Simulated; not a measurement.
A set of 12 reactions (redistribution), with CCSD(T)/CBS values in kJ/mol:

```csv
reaction,ΔE
`C[O][Zn][CH3]` + `BNC=C` → `C=C[NH][Zn][CH3]` + `BOC`,10.5
`CBNBN` + `[SiH3]C[SiH2][SeH]` → `NB[SiH2][SeH]` + `CBNC[SiH3]`,185.1
`NB(O)CF` + `N[CH2][ZnH]` → `NCB(N)O` + `F[CH2][ZnH]`,-7.7
`[CH3][AlH][O][SiH2]C` + `C#C[SiH](C)Cl` → `C[SiH2][SiH](C)Cl` + `C#C[O][AlH][CH3]`,240.5
`OCB1C=C1` + `FB(F)Br` → `FB1C=C1` + `OCB(F)Br`,27.1
`[BH2][GeH2][O][SiH2]F` + `C[SiH](O)I` → `O[SiH](I)[SiH2]F` + `[BH2][GeH2][O]C`,248.7
`CB(S)Br` + `[SiH3]C[SiH2]Br` → `CB(S)C[SiH3]` + `Br[SiH2]Br`,-16.0
`[F][Al]([Br])[Br]` + `F[CH2][GeH2][SH]` → `[F][Al]([SH])[Br]` + `F[CH2][GeH2][Br]`,6.1
`C[SiH](Br)Br` + `[SiH]Cl` → `C[SiH](Cl)Br` + `[SiH]Br`,-5.0
`[BH2][GeH2][O][SiH2]F` + `CC[SiH2]C` → `CC[SiH2][SiH2]F` + `[BH2][GeH2][O]C`,233.7
`[CH3][AlH][O][SiH2]C` + `BC1CC1` → `C[SiH2]C1CC1` + `B[O][AlH][CH3]`,-0.7
`N[SiH]([SiH3])BF` + `[Cl][SbH2]` → `[SiH3][SbH2]` + `N[SiH](Cl)BF`,-90.5
```

Program: an electronic-structure code. Geometries: PBE0-D4/def2-TZVP. ΔE: electronic, gas phase. CCSD(T)/CBS is the MP2 limit (def2-TZVPP, def2-QZVPP) plus CCSD(T) − MP2 in def2-TZVPP, frozen cores. This one scheme is used for every species. DFT in def2-TZVPP. B3LYP here is the variant with VWN-RPA as its local correlation; programs differ in this. Elements past krypton have def2 core potentials. For Br, Ge, I, Sb, Se outer-core shells are correlated without core-valence functions, which leaves a few kJ/mol of doubt a bond. Scalar relativity is left out up to krypton. Each species was taken in one conformer, which may not be the lowest.

**Question.** Give the mean, mean absolute and largest difference (level minus CCSD(T)/CBS, kJ/mol) for: PBE-D4, r2SCAN-D4, PBE0-D4, B3LYP-D4, ωB97M-V, r2SCAN, PBE0, HF/def2-TZVPP, CCSD(T)/def2-TZVPP, MP2/def2-QZVPP, SCS-MP2/def2-QZVPP, HF/CBS(def2), MP2/CBS(def2), CCSD/CBS(def2). (An estimate is asked.)

**Answer.** The calculation gave: 
```tsv
level	mean	mean absolute	largest
PBE-D4	-12.2	14.4	-51.2
r2SCAN-D4	-3.5	4.4	-21.1
PBE0-D4	-8.2	9.0	-39.0
B3LYP-D4	-4.4	5.8	-19.4
ωB97M-V	-1.4	2.3	-8.9
r2SCAN	-3.4	4.4	-20.8
PBE0	-8.1	9.2	-37.7
HF/def2-TZVPP	4.3	6.0	13.8
CCSD(T)/def2-TZVPP	-0.9	1.9	-3.4
MP2/def2-QZVPP	3.7	5.8	13.6
SCS-MP2/def2-QZVPP	3.3	4.2	14.1
HF/CBS(def2)	5.5	7.1	16.4
MP2/CBS(def2)	3.7	5.7	13.4
CCSD/CBS(def2)	1.1	1.3	3.2
```

The largest T1 diagnostic in the set is 0.015, for `C[O][Zn][CH3]` (customary mark 0.02).

CCSD(T)/CBS is a level of theory with its own doubt, and the functionals carry their triple-zeta basis error, so these figures describe this set and don't rank the functionals.

Wall times of runs on species here (3 to 15 atoms): PBE-D4/def2-TZVPP single point (45 runs), 0.9 to 9.5 s each on 2 to 4 threads, plus one NVIDIA H100 GPU for one of the runs; B3LYP-D4/def2-TZVPP single point (45 runs), 1.2 to 36 s each on 2 to 4 threads, plus one NVIDIA H100 GPU for one of the runs; PBE0-D4/def2-TZVP relaxation (45 runs), 5.5 s to 6.1 min each on 2 to 4 threads, plus one NVIDIA H100 GPU for 3 of the runs; CCSD(T)/def2-TZVPP single point (41 runs), 2.2 s to 15 min each on 2 to 4 threads, plus one NVIDIA H100 GPU for 3 of the runs. They ran on various AMD EPYC, Arm Neoverse and Intel Xeon processors (where recorded). Some hosts and some GPUs were shared with other jobs. The program was a development build.
